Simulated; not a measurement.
Reaction (hydrogenolysis of a Zn–N bond): `[NH2][Zn][O]CF` + H₂ → `FC[O][ZnH]` + NH₃

Calculated with an electronic-structure code (gas phase, PBE0-D4/def2-TZVP geometries, no zero-point term in ΔE). CCSD(T)/CBS adds triple-zeta CCSD(T) − MP2 to the extrapolated MP2 energy (def2 sets, frozen cores). This one scheme is used for every species. DFT in def2-TZVPP. Scalar relativity is left out up to krypton. Each species was taken in one conformer, which may not be the lowest.

Problem. Is it downhill or uphill in electronic energy at CCSD(T)/CBS, and by how much? (Estimate.)

Solution. Computed: Downhill: ΔE = -11.6 kJ/mol.

Problem. What do these levels give: r2SCAN-D4, MP2/def2-TZVPP, SCS-MP2/def2-TZVPP, CCSD/def2-TZVPP, HF/CBS(def2), CCSD/CBS(def2)? (Estimate.)

Solution. Computed: r2SCAN-D4 -17.1, MP2/def2-TZVPP -7.8, SCS-MP2/def2-TZVPP -12.4, CCSD/def2-TZVPP -20.4, HF/CBS(def2) -33.8, CCSD/CBS(def2) -15.6 kJ/mol.

Largest T1 diagnostic among the species: 0.016.

The D4 term adds +3.8 kJ/mol with B3LYP and +2.2 kJ/mol with PBE0; it sums over pairs of atoms, weighted by their polarisabilities, and B3LYP, whose exchange is more repulsive, gets the larger term. From PBE to PBE0 (25 % exact exchange), in def2-TZVPP and without D4, ΔE moves by −3.8 kJ/mol.

B3LYP here is the variant with VWN-RPA as its local correlation; programs differ in this.

Wall times of runs on species here (2 to 9 atoms): CCSD(T)/def2-TZVPP single point (2 runs), 0.1 to 1.6 s each on 2 threads; PBE0-D4/def2-TZVP relaxation (4 runs), 0.15 to 33 s each on 2 to 4 threads, plus one NVIDIA H100 GPU for one of the runs. They ran on AMD EPYC 7R13 or Arm Neoverse V1 (where recorded). Some hosts and some GPUs were shared, and the program was a development build.
